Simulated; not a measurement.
A set of 12 reactions (ligand exchange), with CCSD(T)/CBS values in kJ/mol:

```csv
reaction,ΔE
`C[CH2][Zn][Cl]` + `CNC` → `C[N](C)[Zn][Cl]` + `CC`,-23.6
`C=C[SiH2][SiH2]Cl` + HCl → `C=C[SiH2]Cl` + `[SiH3]Cl`,-99.2
`[BH2][GeH2][C](C)=N` + `CC=N` → `BN=CC` + `C[C](=N)[GeH3]`,-127.0
`C[N]([GeH3])[SiH2]F` + `OC(O)F` → `OC(F)O[SiH2]F` + `C[NH][GeH3]`,-24.4
`[SiH3]OB1N[SiH2]1` + H–F → `FB1N[SiH2]1` + `O[SiH3]`,-0.5
`[OH][Al]([Cl])[Br]` + H–F → `[OH][Al]([F])[Br]` + HCl,-18.7
`CO[SiH2]B(O)F` + `[SH][GeH3]` → `CO[SiH2][S][GeH3]` + `OBF`,-96.8
`[NH2][GeH2][Si](N)(O)O` + `CN[Si](N)(F)F` → `CN([Si](N)(O)O)[Si](N)(F)F` + `[NH2][GeH3]`,-66.6
`[GeH3][SiH2][SiH2][SiH2][GeH3]` + HCl → `Cl[SiH2][SiH2][GeH3]` + `[SiH3][GeH3]`,-72.3
`F[SiH](F)/C=C\[SiH3]` + `[OH][GeH2][OH]` → `[OH][GeH2][O][SiH3]` + `C=C[SiH](F)F`,-115.6
`[NH2][Ta](=[O])([OH])[OH]` + HCl → `[O]=[Ta]([OH])([OH])[Cl]` + NH₃,-58.7
`C[O][In]([OH])[Br]` + HCl → `C[O][In]([Cl])[Br]` + H₂O,-87.0
```

Computed with an electronic-structure code on PBE0-D4/def2-TZVP structures; ΔE is electronic, products minus reactants. CCSD(T)/CBS is the MP2 limit (def2-TZVPP, def2-QZVPP) plus CCSD(T) − MP2 in def2-TZVPP, frozen cores. This one scheme is used for every species. Functionals use def2-TZVPP. B3LYP here is the variant with VWN-RPA as its local correlation; programs differ in this. def2 core potentials past Kr. For Br, Ge, In, Ta outer-core shells are correlated without core-valence functions, which leaves a few kJ/mol of doubt a bond. Scalar relativity is left out up to krypton. Each species was taken in one conformer, which may not be the lowest.

**Question.** Give the mean, mean absolute and largest difference (level minus CCSD(T)/CBS, kJ/mol) for: PBE0-D4, B3LYP-D4, ωB97M-V, B2PLYP, PBE, r2SCAN, PBE0, B3LYP, MP2/def2-TZVPP, SCS-MP2/def2-TZVPP, HF/def2-QZVPP, MP2/def2-QZVPP, MP2/CBS(def2), CCSD/CBS(def2). (Best estimate.)

**Answer.** The program gave:
```csv
level,mean,mean absolute,largest
PBE0-D4,2.8,6.8,-11.8
B3LYP-D4,-1.6,3.8,-17.3
ωB97M-V,-2.8,4.1,-10.5
B2PLYP,-3.9,6.0,-13.6
PBE,4.5,10.1,24.1
r2SCAN,-2.2,4.9,-16.1
PBE0,1.7,6.8,14.7
B3LYP,-3.4,9.0,-19.2
MP2/def2-TZVPP,-3.1,3.9,-8.4
SCS-MP2/def2-TZVPP,-4.1,4.6,-8.9
HF/def2-QZVPP,-12.8,13.1,-35.3
MP2/def2-QZVPP,-3.6,4.4,-10.6
MP2/CBS(def2),-3.3,4.6,-12.2
CCSD/CBS(def2),-1.1,2.0,-4.8
```

The largest T1 diagnostic in the set is 0.020, for `[NH2][Ta](=[O])([OH])[OH]` (customary mark 0.02).

CCSD(T)/CBS is a level of theory with its own doubt, and the functionals carry their triple-zeta basis error, so these figures describe this set and don't rank the functionals.

Wall-clock times of runs on species here (2 to 19 atoms): PBE0-D4/def2-TZVPP single point (43 runs), 0.15 to 11 s each on 2 to 8 threads, plus one NVIDIA H100 GPU for 7 of the runs; CCSD(T)/def2-QZVPP single point (8 runs), 0.75 s to 4.8 min each on 2 threads, plus one NVIDIA H100 GPU for one of the runs; MP2/def2-QZVPP single point (33 runs), 3.5 to 39 s each on 2 to 4 threads, plus one NVIDIA H100 GPU for 9 of the runs; PBE0-D4/def2-TZVP vibrational analysis (29 runs), 0.8 s to 3.5 min each on 2 to 8 threads, plus one NVIDIA H100 GPU for 2 of the runs. They ran on various AMD EPYC, Arm Neoverse and Intel Xeon processors (where recorded). Some hosts and some GPUs were shared with other jobs. The program was a development build.
